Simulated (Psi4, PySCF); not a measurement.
CH₂Cl, charge +1, singlet, at a GFN2-xTB geometry (a state made from the parent by changing its charge). Base run: PBE0/6-31G, TDA in PySCF.

Here is a job for PySCF.
```python
from pyscf import gto, scf, dft, tdscf

mol = gto.M(
    atom='''
C    -1.02229646    0.02706905   -0.03986814
Cl    0.54824871   -0.01451690    0.02138094
H    -1.56824625    0.97912151   -0.06648374
H    -1.61820314   -0.89474857   -0.05778336
''',
    basis='6-31g',
    charge=1,
    verbose=4,
)

mf = dft.RKS(mol)
mf.xc = 'pbe0'
mf.kernel()
td = mf.TDA()
td.nstates = 5
td.kernel()
td.analyze()
```

Programs used: Psi4, PySCF; a row that names a program was run with it.

The base run was repeated with changes; each row names its change, and settings that it needs were set with it.

```json
[
 {"change": "base", "first excitation (eV)": "3.52", "oscillator strength of the first": "0.000", "second (eV)": "7.97"},
 {"change": "functional = m062x", "first excitation (eV)": "(withheld)", "oscillator strength of the first": "0.000", "second (eV)": "(withheld)"},
 {"change": "functional = pbe", "first excitation (eV)": "3.27", "oscillator strength of the first": "0.000", "second (eV)": "7.90"},
 {"change": "functional = b3lyp", "first excitation (eV)": "3.50", "oscillator strength of the first": "0.000", "second (eV)": "7.92"},
 {"change": "basis = def2-SVPD", "first excitation (eV)": "3.52", "oscillator strength of the first": "0.000", "second (eV)": "8.02"},
 {"change": "functional = camb3lyp", "first excitation (eV)": "3.55", "oscillator strength of the first": "0.000", "second (eV)": "7.92"},
 {"change": "functional = hf", "first excitation (eV)": "(withheld)", "oscillator strength of the first": "0.000", "second (eV)": "(withheld)"},
 {"change": "functional = blyp", "first excitation (eV)": "3.30", "oscillator strength of the first": "0.000", "second (eV)": "7.86"},
 {"change": "code = psi4", "first excitation (eV)": "3.52", "oscillator strength of the first": "0.000", "second (eV)": "7.97"},
 {"change": "response = full linear response", "first excitation (eV)": "3.51", "oscillator strength of the first": "0.000", "second (eV)": "7.83"},
 {"change": "nstates = 2", "first excitation (eV)": "3.52", "oscillator strength of the first": "0.000", "second (eV)": "8.23"}
]
```

**Question.** Complete the blanks.

**Answer.** 
- functional = m062x, first excitation (eV): 3.42
- functional = m062x, second (eV): 7.58
- functional = hf, first excitation (eV): 4.53
- functional = hf, second (eV): 8.18

An iterative solver can miss low states, so a row lists the states that it found.
